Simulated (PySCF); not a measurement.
SMILES c1c(F)ccc(-c2sccc2)c1 (GFN2-xTB optimised geometry):

```
19

F     -2.134    -4.092     0.000
C     -1.475    -2.914     0.000
C     -2.200    -1.736     0.000
C     -1.523    -0.533     0.000
C     -0.125    -0.494     0.000
C      0.588     0.767     0.000
C      0.088     2.043     0.000
C      1.085     3.037     0.000
C      2.340     2.520     0.000
S      2.331     0.805     0.000
C      0.573    -1.705     0.000
C     -0.092    -2.914     0.000
H     -3.278    -1.771     0.000
H     -2.088     0.385     0.000
H     -0.961     2.274     0.000
H      0.875     4.092     0.000
H      3.278     3.039     0.000
H      1.653    -1.692     0.000
H      0.446    -3.849     0.000
```

Calculation: CAM-B3LYP/def2-SVP (PySCF).

Task: What are the frontier orbital energies and the dipole moment?

Result: HOMO-2 -8.99 eV, HOMO-1 -8.53 eV, HOMO -7.22 eV, LUMO -0.14 eV, LUMO+1 0.69 eV; dipole moment 1.65 D.

On the same geometry PBE/def2-SVP run with PySCF gives HOMO-2 -6.68 eV, HOMO-1 -6.25 eV, HOMO -5.19 eV, LUMO -1.94 eV, LUMO+1 -1.34 eV; dipole moment 1.41 D.

Meta-Löwdin charges at CAM-B3LYP/def2-SVP: F1 -0.27, C2 0.28, C3 -0.14, C4 -0.09, C5 0.00, C6 -0.10, C7 -0.14, C8 -0.13, C9 -0.23, S10 0.24, C11 -0.10, C12 -0.14, H13 0.12, H14 0.11, H15 0.11, H16 0.11, H17 0.13, H18 0.11, H19 0.12.
